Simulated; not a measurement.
The numbers below are computed, except where a source is named.
All-electron atom: S3+ in [He] 2s2 2p5 3s2 3p2 (not the ground configuration).

Code: a radial shooting solver on a logarithmic mesh with Libxc functionals. Model: scalar-relativistic Kohn-Sham, SCAN, spin-unpolarised, spherical densities, finite nucleus; meta-GGA in the generalised Kohn-Sham scheme; Fermi nuclear charge, rms radius 3.2611 fm.

Energy parts (hartree):
total: -390.42836
kinetic: 392.03699
electron-nucleus: -904.62221
Hartree: 145.55557
exchange-correlation: -23.39870

Orbitals (lengths in bohr, moments of r in powers of bohr):
| orbital | occ. | eigenvalue (hartree) | <r> | <r^2> |
|---|---|---|---|---|
| 1s | 2 | -91.88347 | 0.09682 | 0.01262 |
| 2s | 2 | -10.33791 | 0.4655 | 0.2569 |
| 2p | 5 | -8.30333 | 0.4255 | 0.2246 |
| 3s | 2 | -2.11794 | 1.449 | 2.396 |
| 3p | 2 | -1.63144 | 1.553 | 2.785 |

The highest occupied level is 3p at -44.394 eV. The electron density at the nucleus is 2973 e/bohr^3 (large components only). Summed over all electrons, <r^2> = 12.03 bohr^2, which gives a Langevin (diamagnetic) susceptibility term of -9.52 x 10^-6 cm^3/mol.

Empty levels of this run are not shown, since the potential may be unsettled where no density lies.

The calculation behind this took 0.11 s (wall time) on one thread (processor not recorded).
